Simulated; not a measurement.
Polarisabilities and homonuclear dispersion coefficients (atomic units). Code: a radial shooting solver on a logarithmic mesh with Libxc functionals. Model: scalar-relativistic Kohn-Sham, exchange-only LDA, spin-unpolarised, spherical densities, finite nucleus; Fermi nuclear charge, rms radius of each element as measured or else 0.836 A^(1/3) + 0.57 fm. Response by self-consistent Sternheimer equations with the Hartree and adiabatic exchange-only LDA kernel, the relativistic mass of each level held fixed and spin-orbit coupling left out. For heavy and open-shell atoms this level of theory can miss by tens of per cent. "Uncoupled" leaves out the induced potential. Quadrupole and octupole values are given only where no p, d or f shell is open.

species       configuration  alpha1 (bohr^3)  alpha1, uncoupled  alpha2 (bohr^5)  alpha3 (bohr^7)     C6     C8  recommended alpha1
At                 [Hg] 6p5            45.07              74.74                -                -  567.0      -            42 +/- 4
At+                [Hg] 6p4            25.78              42.37                -                -  261.5      -                   -
At2+               [Hg] 6p3            16.66              27.49                -                -  139.2      -                   -
At3+               [Hg] 6p2            11.38              19.18                -                -  79.46      -                   -
At4+               [Hg] 6p1            7.994              14.01                -                -  47.08      -                   -
At5+                   [Hg]            5.682              10.53            11.08            52.67  28.44  323.2                   -
At6+     [Xe] 4f14 5d10 6s1            3.797              6.299            6.533            25.47  16.08  155.2                   -

Recommended values: Schwerdtfeger and Nagle, table of static dipole polarisabilities (2023 update), measured or computed.

Beside tabulated values, note that spin-unpolarised runs miss the spin-polarisation part of the exchange energy of open shells.

Run times: 7 timed runs behind this took 1.5 to 1.8 s of wall time each (median 1.7 s), on one thread (processor not recorded).
